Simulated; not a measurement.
Charge is removed step by step from the 5f level of Fm3+, starting from [Rn] 5f11. Calculated with a radial shooting solver on a logarithmic mesh with Libxc functionals: scalar-relativistic Kohn-Sham, r2SCAN, spin-unpolarised, spherical densities, finite nucleus; meta-GGA in the generalised Kohn-Sham scheme; Fermi nuclear charge, rms radius 5.89 fm (estimated from 0.836 A^(1/3) + 0.57 fm).

| removed (e) | E - E(0) (eV) | eigenvalue (eV) | E minus straight line (eV) |
|---|---|---|---|
| 0 | 0.000 | -34.854 | 0.000 |
| 0.125 | 4.489 | -36.872 | -0.907 |
| 0.25 | 9.231 | -38.912 | -1.560 |
| 0.375 | 14.230 | -40.974 | -1.956 |
| 0.5 | 19.488 | -43.058 | -2.094 |
| 0.625 | 25.008 | -45.163 | -1.969 |
| 0.75 | 30.792 | -47.288 | -1.581 |
| 0.875 | 36.843 | -49.434 | -0.925 |
| 1 | 43.163 | -51.599 | 0.000 |

Removing the whole electron costs 43.163 eV by Delta-SCF, against 34.854 eV from minus the eigenvalue at the starting occupation. Slater's transition state (half an electron removed) gives 43.058 eV. Integrating minus the eigenvalue over the occupation (Janak's theorem) gives 43.114 eV. In this scalar-relativistic scheme the density is built from large components alone, so the theorem holds only approximately. The mean slope of the eigenvalue, de/dn, is 16.7 eV per electron. Ionisation energy of Fm3+ in the NIST Atomic Spectra Database: 39.3 eV (semi-empirical).

Beside tabulated values, note that spin-unpolarised runs miss the spin-polarisation part of the exchange energy of open shells, and scalar-relativistic runs lack spin-orbit coupling.

Time and hardware: 9 timed runs behind this took 0.19 to 0.2 s of wall time each (median 0.19 s), on one thread (processor not recorded).
